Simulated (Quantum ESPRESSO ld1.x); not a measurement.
These are the eigenvalues of the occupied orbitals of an atom or ion with whole-number occupations (Ry). All-electron calculation, non-relativistic Kohn-Sham, LDA (Slater exchange, Perdew-Wang correlation), spin-polarised, spherical densities, point nucleus. Program: ld1.x of Quantum ESPRESSO 7.5.

orbital  eigenvalue
1s up    -6617.8436
1s down  -6617.8045
2s up    -1416.2032
2s down  -1415.0584
2p up    -1381.9422
2p down  -1381.0905
3s up     -565.5025
3s down   -564.5517
3p up     -551.5612
3p down   -550.5132
3d up     -528.8264

Which element is it, and in what charge state? The configuration may be excited. Open shells, if any, are filled with parallel spins first.

Answer. Z = 85, astatine, charge +65: At65+ in [Ar] 3d2. The list shows which subshells hold electrons but not how many an open one holds; the 1s level, -3308.9 hartree, gives Z - s = 81.4 by -(Z - s)^2/2, which with screening narrows Z to a few neighbours, and the depths of the outer levels then fix element, charge and occupations together.

Time and hardware: the run behind this took 0.63 s on one thread (processor not recorded).
